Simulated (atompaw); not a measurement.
**I (Z = 53): PAW (atompaw) pseudisation with LDA (PW92), scalar-relativistic reference atom.**

* Element: I
* Generator: atompaw 4.2.0.5
* Type: PAW
* Functional: LDA (PW92)
* Relativity: scalar-relativistic
* Frozen core: [Kr]
* Valence charge: 17
* Reference configuration: 4d10 5s2 5p4.5 (charge +0.5)
* Partial waves: 5s (bound): rc 2.00 bohr; 5s channel at -1.2 Ry: rc 1.50 bohr; 5p (bound): rc 2.00 bohr; 5p channel at 3.7 Ry: rc 2.00 bohr; 4d (bound): rc 2.00 bohr; 4d channel at -3.35 Ry: rc 2.00 bohr
* Local potential: bessel scheme, radius 1.70 bohr
* Core correction: smooth core density matched at 1.15 bohr
* Augmentation charge: sinc compensation charge, radius 1.55 bohr; PAW radius 2.00 bohr; waves and projectors: custom rrkj vanderbiltortho

Question: Is a potential produced?

Answer: No. atompaw 4.2.0.5 stopped with "atompaw: The overlap operator has at least one negative eigenvalue!": the overlap operator built from these waves and projectors is not positive definite.

Timing: the atompaw run behind this lasted 1.8 s of wall time on one thread (processor not recorded).
